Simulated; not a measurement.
Al(Cl)(OH)2(NH3) (AlClH5NO2), SMILES N.[Al]([Cl])([OH])[OH] (of its parts, which are bonded in the computed structure), neutral, multiplicity 1.

Coordinates come from a r2SCAN-D4/def2-SVP optimisation. The structure was generated by enumeration; whether it is a known compound was not checked. Other conformers were not sampled.

Two levels are set side by side: PBE/def2-SVPD and CAM-B3LYP/def2-SVPD. Energy differences of separate SCF runs at the same geometry; the states with an electron removed or added have multiplicity 2 and 2. Differences are taken from unrounded values.

```tsv
quantity	PBE
vertical ionisation energy (eV)	9.48
vertical singlet–triplet gap (eV)	5.65
```

Problem. These are the PBE values. What does CAM-B3LYP give? (An estimate is asked for; the answer gives what the named calculation found.)

Solution. 
| quantity | CAM-B3LYP | PBE minus CAM-B3LYP |
|---|---|---|
| vertical ionisation energy (eV) | 10.46 | -0.98 |
| vertical singlet–triplet gap (eV) | 6.91 | -1.26 |
